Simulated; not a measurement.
Effect of the nuclear size on neutral rutherfordium, [Rn] 5f14 6d2 7s2. Calculated with a radial shooting solver on a logarithmic mesh with Libxc functionals: Dirac Kohn-Sham, relativistic LDA (MacDonald-Vosko exchange, VWN5 correlation), spin-unpolarised, spherical densities, finite nucleus; open shells fill j = l - 1/2 first; Fermi nuclear charge, rms radius 5.95 fm. The rms radius is varied about that value; shifts are against it.

| rms radius (fm) | total energy shift (eV) | density at nucleus (e/bohr^3) | 1s1/2 shift (meV) | 2s1/2 shift (meV) | 6s1/2 shift (meV) | 6p1/2 shift (meV) | 7s1/2 shift (meV) | 6d3/2 shift (meV) | 7p1/2 (empty) shift (meV) |
|---|---|---|---|---|---|---|---|---|---|
| 4.8995 | -387 | 1.953e+07 | -143000 | -27500 | -104 | -4.67 | -7.18 | 4.91 | 1.53 |
| 5.7032 | -93.6 | 1.739e+07 | -34400 | -6640 | -25.1 | -1.14 | -1.73 | 1.19 | 0.369 |
| 5.9532 | 0 | 1.683e+07 | 0.000 | 0.000 | 0.000 | 0.000 | 0.000 | 0.000 | 0.000 |
| 6.5068 | 211 | 1.573e+07 | 77500 | 14900 | 56.5 | 2.58 | 3.89 | -2.67 | -0.829 |
| 7.1319 | 454 | 1.466e+07 | 167000 | 32100 | 122 | 5.60 | 8.37 | -5.74 | -1.78 |

Slopes of the eigenvalues against <r^2> in GHz/fm^2, as finite differences over the two radii next to the reference (eigenvalue slopes, not the field-shift constants of lines): 1s1/2 2760000, 2s1/2 532000, 6s1/2 2010, 6p1/2 91.7, 7s1/2 139, 6d3/2 -94.9, 7p1/2 (empty) -29.5.

Run times: 5 timed runs behind this took 0.24 s of wall time each, on one thread of Arm Neoverse V2. The hosts were shared, so the times are rough.
